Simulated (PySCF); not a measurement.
## [Nd(MeCOO)]2+ relaxed at several levels

Computed with PySCF 2.14.0, def2-SVP on the ligands, density fitting, scalar-relativistic core potentials, no spin-orbit coupling, vacuum. Each row is relaxed at its own level from the same template. Distances are means of the shortest metal–ligand contacts, charges and spins Mulliken's; removal energies are rigid, with the ligand's formal charge and no counterpoise, so too large; for an anion taken off a cation in vacuum most of it is the attraction of opposite charges, and multiply charged cations can part far more cheaply with an electron moved from ligand to metal. lcecp potentials hold a fixed number of 4f electrons in the core, out of states, spins and gaps. Ligands: MeCOO acetate.

| level | basis on the metal | point group | M–MeCOO (Å) | charge on M (e) | removal of one MeCOO (eV) | strongest infrared band, degenerate modes summed (cm⁻¹) | unstable modes (below −25 cm⁻¹) |
| --- | --- | --- | --- | --- | --- | --- | --- |
| TPSS | lcecp-1-SVP with ECP49 | Cs | 2.175 | 1.83 | 24.85 | – | not given |

What does the calculation give for BP86, lcecp-1-SVP with ECP49?

point group: Cs, M–MeCOO (Å): 2.171, charge on M (e): 1.79, removal of one MeCOO (eV): 24.98, strongest infrared band, degenerate modes summed (cm⁻¹): 1457, unstable modes (below −25 cm⁻¹): 0.
```xyz
8

Nd    0.0177    0.0000   -0.5704
O     1.0926    0.0000    1.3158
O    -1.1056    0.0000    1.2944
C    -0.0162    0.0000    2.0383
C    -0.0291    0.0000    3.4983
H    -1.0598    0.0000    3.8979
H     0.5501   -0.8811    3.8684
H     0.5501    0.8811    3.8684
```

One start shape was tried for each, so a minimum needn't be the lowest isomer.

Run times: 7 timed runs behind this (inputs of 8 atoms) took 0.2 s to 4.3 min of wall time each (median 30 s), on 2 threads of Arm Neoverse N1 or Arm Neoverse V1. The hosts were shared with other jobs, which can slow a run.
